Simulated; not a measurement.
Reaction (ligand exchange at a Zn–O bond): `F[SiH2][O][ZnH]` + NH₃ → `[NH2][ZnH]` + `O[SiH2]F`

Computed with an electronic-structure code on PBE0-D4/def2-TZVP structures; ΔE is electronic, products minus reactants. CCSD(T)/CBS is the MP2 limit (def2-TZVPP, def2-QZVPP) plus CCSD(T) − MP2 in def2-TZVPP, frozen cores. This one scheme is used for every species. DFT in def2-TZVPP. B3LYP here is the variant with VWN-RPA as its local correlation; programs differ in this. Scalar relativity is left out up to krypton. Each species was taken in one conformer, which may not be the lowest.

```csv
level,ΔE (eV)
B3LYP-D4,0.67
r2SCANh-D4,0.66
ωB97X-V,0.67
PBE,0.57
r2SCANh,0.66
LC-ωPBE,0.63
MP2/def2-TZVPP,0.66
MP2/CBS(def2),0.65
```

(1) What does CCSD(T)/CBS give? (Estimate.)

(2) What do rigid-rotor, harmonic-oscillator terms from PBE0-D4/def2-TZVP frequencies (298.15 K, 1 bar) make of the CCSD(T)/CBS value? (An estimate is asked.)

Largest T1 diagnostic among the species: 0.016.

Results:

(1) Computed: +0.68 eV. The listed levels differ from it by -0.01, -0.02, -0.01, -0.11, -0.02, -0.05, -0.02, -0.03 eV.

(2) Computed: ΔZPE = -0.02 eV, ΔH = +0.64 eV, ΔS = 3 J/(mol·K), ΔG = +0.63 eV. Modes under 50 cm⁻¹ make the entropy rough.

At CCSD(T), def2-SVP lies +0.25 eV from the extrapolated value and def2-TZVPP +0.01 eV. From PBE to PBE0 (25 % exact exchange), in def2-TZVPP and without D4, ΔE moves by +0.05 eV. Leaving LDA and LC-ωPBE aside and taking each functional with its dispersion term where it has one, the values, not all of them listed here, spread over 0.15 eV, from PBE-D4 to BHLYP-D4. LDA lies −0.06 eV from PBE without D4.

Wall-clock times of runs on species here (4 to 7 atoms): CCSD(T)/def2-SVP single point (2 runs), 0.51 to 0.85 s each; PBE-D4/def2-TZVPP single point (4 runs), 1.1 to 2.2 s each; LC-wPBE/def2-TZVPP single point (3 runs), 0.75 to 2.3 s each; wB97X-V/def2-TZVPP single point (4 runs), 1.9 to 6.5 s each; CCSD(T)/def2-QZVPP single point, 10 s; PBE0-D4/def2-TZVP vibrational analysis (4 runs), 7.5 to 86 s each. They ran on 2 threads of AMD EPYC 7R13 or AMD EPYC 9B14 (where recorded). Some hosts were shared, and the program was a development build.
